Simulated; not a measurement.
# Interaction energy ladder

The pair of Li⁺ (SMILES [Li+], atom 1) and C₂H₄O (SMILES CC=O, atoms 2–8), both closed shells, in one local arrangement (a lower one may exist), relaxed at PBE0-D4/def2-TZVP:

Li1  (-0.293, 0.809, -2.374)
C2  (0.004, 0.024, -0.323)
C3  (0.090, -0.294, 1.174)
O4  (-0.331, 0.454, 1.996)
H5  (1.029, 0.036, -0.721)
H6  (-0.489, 1.006, -0.371)
H7  (-0.579, -0.776, -0.801)
H8  (0.567, -1.259, 1.421)
(Å)

Program: an electronic-structure code. Basis: def2-TZVPPD, with def2-QZVPPD for the basis limit. Cores are frozen in the correlated methods. The outer core shell of Li, Na, Mg and K is correlated. B3LYP uses VWN-RPA correlation. Extrapolation: Hartree–Fock as exp(−7.88 √X), correlation as X^−2.97. Interaction energies count from these two fragments, frozen as in the pair, with the counterpoise correction; negative means bound.

Task: What is the interaction energy by CCSD(T) at an estimated basis limit (MP2 extrapolated from triple and quadruple zeta, plus CCSD(T) − MP2 in triple zeta)? (Judge from chemistry; the value comes from the calculation.)

Result: The calculation gives: -27.9 kJ/mol. Hartree–Fock alone gives -18.2 kJ/mol at the basis limit. It counts from the two fragments frozen as in the pair.

The same quantity by other methods in triple zeta, and each one's difference from that estimate:
| method | E_int (kJ/mol) | difference |
| --- | --- | --- |
| PBE-D4 | -35.5 | -7.5 |
| revPBE-D4 | -33.7 | -5.8 |
| BLYP-D4 | -33.8 | -5.9 |
| r2SCAN-D4 | -26.9 | 1.0 |
| B97M-V | -27.1 | 0.8 |
| PBE0-D4 | -31.9 | -4.0 |
| B3LYP-D4 | -31.6 | -3.7 |
| HSE06-D4 | -32.0 | -4.1 |
| wB97X-V | -27.6 | 0.3 |
| wB97M-V | -28.5 | -0.6 |
| B2PLYP | -29.6 | -1.6 |
| HF | -17.1 | 10.8 |
| MP2 | -26.7 | 1.3 |
| CCSD | -25.0 | 2.9 |
| CCSD(T) | -26.2 | 1.7 |
Differences are method less estimate.

Task: Which atoms make the shortest contact between the fragments?

Result: Li1 and H6, 2.02 Å apart.

Energy to bend the free fragments (PBE0-D4 minima) into their shapes in the pair, CCSD(T)/def2-TZVPPD: C₂H₄O 6.9 kJ/mol. This must be added to the interaction energy to get the binding energy from relaxed fragments.

Basis-set superposition shift (counterpoise-corrected less uncorrected): CCSD(T) 1.1; MP2 1.0; HF 0.1; PBE0-D4 0.2; wB97M-V 0.2 kJ/mol.

No T1 diagnostic of these runs exceeds 0.015.

For scale, one of the runs: CCSD(T)/def2-TZVPPD, 204 basis functions (an equivalent command: `dft run in.yaml --threads 2`). Time: 61 s of wall clock on 2 CPU threads; the host was shared. Peak host memory: 2.8 GiB.
